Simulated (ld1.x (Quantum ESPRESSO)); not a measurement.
## Scattering properties, TM potential for Es

* Element: einsteinium (Es)
* Generator: ld1.x (Quantum ESPRESSO) 7.5
* Type: norm-conserving Troullier–Martins (Kleinman–Bylander form)
* Functional: PBE
* Relativity: scalar-relativistic
* Frozen core: [Xe] 4f14 5d10
* Valence charge: 21
* Reference configuration: 5f11 6s2 6p6 6d0 7s2 7p0
* Partial waves: 6s (bound): rc 1.65 bohr; 6p (bound): rc 1.90 bohr; 6d (bound, empty): rc 2.50 bohr; 5f (bound): rc 1.05 bohr
* Local potential: all-electron potential smoothed inside 1.95 bohr (lloc = -1)
* Core correction: none

Occupied shells without a wave of their own: 7s. They enter only through the test configuration that unscreens the potential.

The phase is arctan(r·u′/u) with u = r·R(r), unwrapped; energies in Ry, scanned from -6 to 5 Ry. A pole is an energy at which the radial function vanishes at the test radius. The pseudo phase is shifted by a multiple of π to meet the all-electron one at the reference energy, and phase errors are pseudo minus all-electron; the curves can meet again beyond the range given. Levels narrower than the energy grid can be missing from the lists of poles.

```tsv
channel	radius (bohr)	reference energy (Ry)	poles, all-electron	poles, pseudo	unbroken range about the reference energy with phases within 0.05 rad	phase error 1 Ry above the reference energy (rad)
s	2.71	-4.27	-4.21, 3.18	-4.21, 3.43	below -0.3	+0.001
p	2.71	-1.80	-1.50	-1.50	below 1.4	-0.001
d	2.71	-0.05	1.38	1.35	below 3.1	-0.003
f	2.71	-0.33	-0.24, 4.91	-0.24	below 1.7	+0.005
```

Phases in the f channel:

```
E (Ry)  all-electron  pseudo
 -6.00         1.429   1.429
 -5.48         1.423   1.423
 -4.96         1.417   1.417
 -4.44         1.409   1.409
 -3.92         1.400   1.400
 -3.40         1.390   1.390
 -2.88         1.377   1.377
 -2.36         1.361   1.361
 -1.84         1.339   1.339
 -1.32         1.304   1.305
 -0.80         1.227   1.228
 -0.28        -1.483  -1.482
  0.24        -1.837  -1.835
  0.76        -1.948  -1.942
  1.28        -2.119  -2.102
  1.80        -2.536  -2.472
  2.32        -3.564  -3.413
  2.84        -4.242  -4.167
  3.36        -4.481  -4.439
  3.88        -4.594  -4.564
  4.40        -4.663  -4.637
  4.92        -4.713  -4.687
```

The calculation behind this took 2.7 s of wall time on one thread (processor not recorded).
